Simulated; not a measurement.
Species: Ti+. Configuration: [Ar] 3d2 4s1.

All-electron calculation, non-relativistic Kohn-Sham, PBEsol, spin-polarised, spherical densities, point nucleus; open shells are filled with parallel spins first. Program: a radial shooting solver on a logarithmic mesh with Libxc functionals.

Energy parts (eV):
part                      energy
total                 -23072.906
kinetic                23049.744
electron-nucleus      -54533.571
Hartree                 9515.471
exchange-correlation   -1104.549

Orbitals (lengths in bohr, moments of r in powers of bohr; <r^-3> diverges for s and p1/2; r(max) is where P^2 peaks; r(90%) holds 90 % of the orbital's charge):
orbital  occ.  eigenvalue (eV)     <r^2>   r(max)  r(90%)  <r^-3>
1s up       1        -4837.814  0.006618  0.04617   0.125       -
1s down     1        -4837.787  0.006618  0.04617   0.125       -
2s up       1        -537.5165    0.1272   0.2716   0.509       -
2s down     1        -536.8890    0.1270   0.2715   0.509       -
2p up       3        -450.3374    0.1046   0.2206   0.479   257.4
2p down     3        -449.8516    0.1043   0.2205   0.478   257.9
3s up       1         -69.5837     1.191   0.8760    1.52       -
3s down     1         -67.6998     1.188   0.8761    1.52       -
3p up       3         -46.6737     1.400   0.9043    1.68   29.57
3p down     3         -44.7668     1.394   0.9042    1.68   29.58
3d up       2         -12.2705     2.951   0.9750    2.62   2.045
4s up       1         -10.8900     11.15    2.732    4.61       -
3d down     0         -10.2441     2.902   0.9732    2.59   2.077
4p up       0          -7.0305     16.60    3.258    5.68   2.352

The highest occupied level is 4s up at -10.890 eV. For comparison, the ionisation energy in NIST's Atomic Spectra Database is 13.576 eV (measured). In exact Kohn-Sham theory the highest level is minus the ionisation energy, but local and semilocal functionals leave it too shallow, through self-interaction and a potential that decays too fast; potentials with the right tail come closer. Summed over all electrons, <r^2> = 28.71 bohr^2, which gives a Langevin (diamagnetic) susceptibility term of -22.7 x 10^-6 cm^3/mol. Virial ratio -V/T = 2.00100. Spin moment in Bohr magnetons: 3.

Timing: the calculation behind this took 0.19 s on one thread (processor not recorded).
